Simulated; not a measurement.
Db III, configuration [Rn] 5f14 6d2 7s1. Method: Dirac Kohn-Sham, PBE, spin-unpolarised, spherical densities, point nucleus; open shells are shared between the two j in proportion to 2j + 1; computed with a radial shooting solver on a logarithmic mesh with Libxc functionals.

Radial electron density D(r) = 4 pi r^2 rho(r):

r (bohr),D(r) (e/bohr)
0.0004781,22.08
0.0006531,31.74
0.0008922,45.01
0.001219,62.64
0.001665,84.97
0.002275,111.4
0.003108,139.3
0.004212,163.2
0.005754,177.7
0.007861,176.6
0.01074,162.7
0.01467,152.3
0.02004,165.9
0.02738,198.3
0.03741,207.9
0.05111,180.2
0.06982,179.1
0.09539,210.0
0.1303,174.0
0.1766,141.3
0.2413,160.2
0.3296,103.7
0.4503,61.05
0.6152,58.53
0.8405,37.96
1.148,20.26
1.569,8.988
2.143,3.172
2.928,1.075
4,0.2534
5.464,0.02408
7.465,0.0005738

D(r) has 5 maxima, at r = 0.00659, 0.0343, 0.0977, 0.236, 0.537 bohr, and minima at 0.0148, 0.0605, 0.170, 0.476 bohr, inside which lie 2.16, 10.71, 30.26, 63.81 electrons.

Timing: the run behind this took 0.23 s of wall time on one thread (processor not recorded).
